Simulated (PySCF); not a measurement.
Magnetisability: SMILES C(C)(C)(C)c1cnns1, C$_{6}$H$_{10}$N$_{2}$S

Molfile (atoms numbered from 1):
```
C6H10N2S
     RDKit          3D

 19 19  0  0  0  0  0  0  0  0999 V2000
   -1.2369   -1.0265   -0.4814 C   0  0  0  0  0  0  0  0  0  0  0  0
   -0.4380    0.1522    0.0804 C   0  0  0  0  0  0  0  0  0  0  0  0
   -0.7966    1.4323   -0.6860 C   0  0  0  0  0  0  0  0  0  0  0  0
   -0.7626    0.3338    1.5691 C   0  0  0  0  0  0  0  0  0  0  0  0
    1.0294   -0.1010   -0.0656 C   0  0  0  0  0  0  0  0  0  0  0  0
    1.7092   -1.1723   -0.5976 C   0  0  0  0  0  0  0  0  0  0  0  0
    3.0418   -1.0372   -0.5532 N   0  0  0  0  0  0  0  0  0  0  0  0
    3.4505    0.0311   -0.0398 N   0  0  0  0  0  0  0  0  0  0  0  0
    2.2206    1.0241    0.4642 S   0  0  0  0  0  0  0  0  0  0  0  0
   -0.9973   -1.9433    0.0522 H   0  0  0  0  0  0  0  0  0  0  0  0
   -1.0214   -1.1689   -1.5378 H   0  0  0  0  0  0  0  0  0  0  0  0
   -2.3010   -0.8325   -0.3707 H   0  0  0  0  0  0  0  0  0  0  0  0
   -0.2723    2.2894   -0.2683 H   0  0  0  0  0  0  0  0  0  0  0  0
   -1.8661    1.6180   -0.6242 H   0  0  0  0  0  0  0  0  0  0  0  0
   -0.5231    1.3376   -1.7350 H   0  0  0  0  0  0  0  0  0  0  0  0
   -0.2348    1.1947    1.9740 H   0  0  0  0  0  0  0  0  0  0  0  0
   -1.8306    0.4885    1.7028 H   0  0  0  0  0  0  0  0  0  0  0  0
   -0.4686   -0.5487    2.1337 H   0  0  0  0  0  0  0  0  0  0  0  0
    1.2881   -2.0622   -1.0241 H   0  0  0  0  0  0  0  0  0  0  0  0
  1  2  1  0
  2  3  1  0
  2  4  1  0
  2  5  1  0
  5  6  2  0
  6  7  1  0
  7  8  2  0
  8  9  1  0
  9  5  1  0
  1 10  1  0
  1 11  1  0
  1 12  1  0
  3 13  1  0
  3 14  1  0
  3 15  1  0
  4 16  1  0
  4 17  1  0
  4 18  1  0
  6 19  1  0
M  END
```

Theory: GIAO B3LYP/pcSseg-1 magnetisability, rotational g tensor and spin-rotation constants, non-relativistic, gas phase (PySCF 2.14.0). Geometry: GFN2-xTB.

How diamagnetic is it, and how anisotropic?

Isotropic -1487 × 10⁻³⁰ J/T², or -89.5 × 10⁻⁶ cm³/mol; principal values -2098, -1308, -1054 × 10⁻³⁰ J/T², anisotropy 943 × 10⁻³⁰ J/T² (root of half the summed squared differences of the principal values). The susceptibility is in cgs units.

Split it along the inertial axes a, b, c into diamagnetic and paramagnetic parts about the centre of mass, with the quadrupole moment.


```tsv
axis	χ (10⁻⁶ cm³/mol)	diamagnetic (10⁻⁶ cm³/mol)	paramagnetic (10⁻⁶ cm³/mol)	summed x² of all electrons (Å²)	quadrupole Θ (D Å)
a	-78.1	-606.6	528.5	237.7	-9.60
b	-64.2	-1217.3	1153.1	93.8	+6.25
c	-126.4	-1406.3	1279.9	49.2	+3.35
```
Anisotropies 2χaa − χbb − χcc = +34.4 and 2χbb − χaa − χcc = +76.1 × 10⁻⁶ cm³/mol. Θ is traceless in Buckingham's convention.

And the rotational g tensor?


```tsv
axis	rotational constant (GHz)	g	nuclear part	electronic part
a	2.5929	-0.0377	0.6062	-0.6438
b	1.1065	-0.0282	0.5712	-0.5994
c	0.9336	+0.0043	0.5657	-0.5614
```
Asymmetric top; isotopes 12C, 1H, 14N, 32S; no vibrational averaging.

Time and hardware: the PySCF run behind this (19 atoms in its input) took 39 s of wall time on one thread of Intel Xeon 6975P-C, with a peak memory of 0.96 GiB. The host was shared, so the time is rough.
